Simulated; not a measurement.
Computed with an electronic-structure code on PBE0-D4/def2-TZVP structures; ΔE is electronic, products minus reactants. CCSD(T)/CBS adds triple-zeta CCSD(T) − MP2 to the extrapolated MP2 energy (def2 sets, frozen cores). DFT in def2-TZVPP. B3LYP here is the variant with VWN-RPA as its local correlation; programs differ in this. One conformer a species, not always the lowest.

`[SiH3][SiH2]SCS` + `BN(C)[SiH3]` → `BN(C)[SiH2][SiH3]` + `[SiH3]SCS`  (redistribution)

Task: Is it downhill or uphill in electronic energy at CCSD(T)/CBS, and by how much? (An estimate is asked.)

Result: the program gave: Uphill: ΔE = +0.05 eV.

Task: What do these levels give: PBE-D4, r2SCAN0-D4, ωB97X-V, B2PLYP, B3LYP, RPA@PBE/def2-TZVPP, CCSD/def2-SVP, MP2/def2-TZVPP, SCS-MP2/def2-TZVPP, CCSD(T)/def2-TZVPP, SCS-MP2/def2-QZVPP, CCSD/CBS(def2)? (An estimate is asked.)

Result: the program gave: PBE-D4 0.05, r2SCAN0-D4 0.04, ωB97X-V 0.03, B2PLYP 0.03, B3LYP 0.02, RPA@PBE/def2-TZVPP 0.03, CCSD/def2-SVP 0.04, MP2/def2-TZVPP 0.05, SCS-MP2/def2-TZVPP 0.04, CCSD(T)/def2-TZVPP 0.03, SCS-MP2/def2-QZVPP 0.05, CCSD/CBS(def2) 0.04 eV.

Largest T1 diagnostic among the species: 0.013.

The D4 term adds +0.04 eV with B3LYP and +0.02 eV with PBE0; it sums over pairs of atoms, weighted by their polarisabilities, and B3LYP, whose exchange is more repulsive, gets the larger term. Leaving LDA and LC-ωPBE aside and taking each functional with its dispersion term where it has one, the values, not all of them listed here, spread over 0.03 eV, from B2PLYP to BLYP-D4.

Wall-clock times of runs on species here (10 to 15 atoms): BLYP-D4/def2-TZVPP single point (4 runs), 2.3 to 3.9 s each; PBE0-D4/def2-TZVPP single point (4 runs), 4.2 to 5.5 s each; MP2/def2-QZVPP single point (4 runs), 27 to 41 s each; CCSD(T)/def2-TZVPP single point (4 runs), 5.9 to 18 min each. They ran on 2 to 4 threads of Arm Neoverse V1 or Intel Xeon Platinum 8581C (where recorded). Some hosts were shared, so the times are rough. The program was a development build.
